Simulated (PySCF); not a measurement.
Ligands exchanged one at a time, In Cl-N(CH3)2. All species are isolated molecules in the gas phase. One relaxed conformer stands for each flexible species; it need not be the lowest. Strings in code marks are SMILES.

The numbers are results of PySCF 2.14.0 with PBE-D3(BJ)/def2-TZVP // PBE0-D3(BJ)/def2-SVP, not measurements. Excitations are Tamm–Dancoff values on a coarser integration grid. The basis has no diffuse functions, so Rydberg states are missing or too high.

| species | LUMO (eV) | HOMO (eV) | S1 excitation (TDA) (eV) |
|---|---|---|---|
| 0 of 3 Cl replaced by N(CH3)2 (`[In]([Cl])([Cl])[Cl]`) | -3.97 | ___ | 4.18 |
| 1 of 3 Cl replaced by N(CH3)2 (`C[N](C)[In]([Cl])[Cl]` (C–N–In–Cl torsion 180°)) | -3.06 | -5.45 | 2.57 |
| 2 of 3 Cl replaced by N(CH3)2 (`C[N](C)[In]([Cl])[N](C)C` (C–N–In–Cl torsion -4°, Cl–In–N–C torsion 4°)) | -2.22 | ___ | ___ |
| 3 of 3 Cl replaced by N(CH3)2 (`C[N](C)[In]([N](C)C)[N](C)C`) | -1.62 | -4.39 | 2.94 |

### Question
Complete the blanks.

### Answer

- 0 of 3 Cl replaced by N(CH3)2 (`[In]([Cl])([Cl])[Cl]`), HOMO (eV): -8.01
- 2 of 3 Cl replaced by N(CH3)2 (`C[N](C)[In]([Cl])[N](C)C` (C–N–In–Cl torsion -4°, Cl–In–N–C torsion 4°)), HOMO (eV): -4.76
- 2 of 3 Cl replaced by N(CH3)2 (`C[N](C)[In]([Cl])[N](C)C` (C–N–In–Cl torsion -4°, Cl–In–N–C torsion 4°)), S1 excitation (TDA) (eV): 2.71
